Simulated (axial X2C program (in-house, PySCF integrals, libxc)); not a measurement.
## Low determinants of Ac⁺

Calculated with an in-house all-electron X2C program for linear molecules (integrals from PySCF), basis dyall-v3z (cores contracted in-house), spin-free (one-electron X2C) and two-component (2c, atomic mean-field Coulomb and Gaunt terms). Energies in eV from the lowest row of each column (rows without correlated energies are left out; n/a marks j-coupled starts, which PBE0 does not hold); electrons by l are Mulliken totals of the Hartree–Fock solution, and PBE0 can relax to another configuration under the same block occupation. Coupled cluster uses truncated natural virtuals with an MP2 remainder. Frozen shells in the correlated columns: 5 s, 4 p, 3 d, 1 f.

The low spin-free determinants:

| electrons by l | M_S, M_L | HF | MP2 | PBE0 |
| --- | --- | --- | --- | --- |
| s14 p30 d30 f14 | 0, 0 | 0.00 | 0.00 | 0.00 |
| s13 p30 d31 f14 | 1, 2 | 0.32 | 0.83 | 0.53 |
| s13 p30 d31 f14 | 1, 1 | 0.32 | 0.84 | 0.46 |
| s13 p30 d31 f14 | 1, 0 | 0.28 | 0.84 | 0.41 |
| s12.9 p30 d31.1 f14 | 0, 2 | 0.73 | 1.11 | 0.87 |
| s13 p30 d31 f14 | 0, 1 | 0.82 | 1.14 | 0.89 |
| s12 p30 d32 f14 | 1, 0 | 1.53 | 2.17 | 1.47 |

And the two-component ones:

| electrons by l | 2M_J | HF | MP2 | PBE0 |
| --- | --- | --- | --- | --- |
| s14 p30 d30 f14 | 0 | 0.00 | 0.00 | 0.00 |
| s13 p30 d31 f14 | 2 | 0.24 | 0.67 | 0.35 |
| s13 p30 d31 f14 | 2 | 0.28 | 0.79 | 0.37 |
| s13 p30 d31 f14 | 4 | 0.35 | 0.84 | 0.50 |
| s13 p30 d31 f14 | 6 | 0.43 | 0.97 | 0.68 |
| s12.9 p30 d31.1 f14 | 4 | 0.86 | 1.27 | 1.03 |

Tabulated ground level (NIST Atomic Spectra Database): J = 0; in such heavy atoms levels mix terms and configurations.

Spin-free rows of one term, and 2c rows of one J level, should be degenerate; broken spherical symmetry, the missing current term of PBE0 and determinants that mix terms or J levels spread them. The search is wide but not exhaustive and can miss a configuration; gaps between s and d configurations can be off by some tenths of an eV with this basis and core.

The run took 76 s on 1 thread of Arm Neoverse V2 (shared host).
